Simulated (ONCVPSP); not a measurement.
**PBE ONCV dataset for Os, scalar-relativistic all-electron reference.**

| Item | Value |
| --- | --- |
| Element | Os |
| Generator | ONCVPSP 4.0.1 |
| Type | optimised norm-conserving Vanderbilt (ONCV) |
| Functional | PBE |
| Relativity | scalar-relativistic |
| Frozen core | [Kr] 4d10 4f14 |
| Valence charge | 16 |
| Reference configuration | 5s2 5p6 5d6 6s0.5 (charge +1.5) |
| Partial waves | 5s+6s: rc 1.50 bohr, ncon 4, nbas 9, qcut 10.6 1/bohr, 2 projectors; 5p: rc 1.15 bohr, ncon 4, nbas 8, qcut 7.5 1/bohr, 1 projector; 5d: rc 1.55 bohr, ncon 3, nbas 7, qcut 7.1 1/bohr, 2 projectors, debl 0.8 Ha |
| Local potential | polynomial inside 0.90 bohr (lpopt 3, dvloc0 0 Ha) |
| Core correction | none |

All-electron outer shells of the reference configuration (PBE, scalar-relativistic, ld1.x):

| shell | level (eV) | outermost node (bohr) | outermost maximum (bohr) |
| --- | --- | --- | --- |
| 5s | -104.03 | 0.51 | 0.91 |
| 4f | -64.44 | – | 0.40 |
| 5p | -63.36 | 0.55 | 1.03 |
| 5d | -18.43 | 0.60 | 1.34 |
| 6s | -16.90 | 1.20 | 2.36 |

Does this generation succeed?

No. ONCVPSP 4.0.1 stopped with "ERROR pspot: first pseudo wave function has node, program will stop": the optimised pseudo-wave of the first projector has a node, so the radial equation cannot be inverted for a potential. It happened in the s channel.

Run time: the ONCVPSP run behind this lasted 0.26 s of wall time on one thread (processor not recorded).
